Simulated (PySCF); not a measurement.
Method: PBE-D3(BJ)/def2-TZVP // B3LYP-D3(BJ)/def2-TZVP (PySCF 2.14.0). Gas-phase values, no solvent. 

Reference species (SMILES): `[SiH3][N+][SiH3]` (charge +1, multiplicity 3).

```json
{
  "highest_occupied_spin_orbital": "-13.13 eV"
}
```

After one change: the highest occupied spin orbital increases by 0.56 eV.

**Question.** Which change was made? The new species is one of these.
(A) `[NH+][SiH3]`
(B) `N#C[N+][SiH3]`
(C) `[AlH2][N+][SiH3]`
(D) `[SiH3][N+]S`

**Answer.** C, `[AlH2][N+][SiH3]`
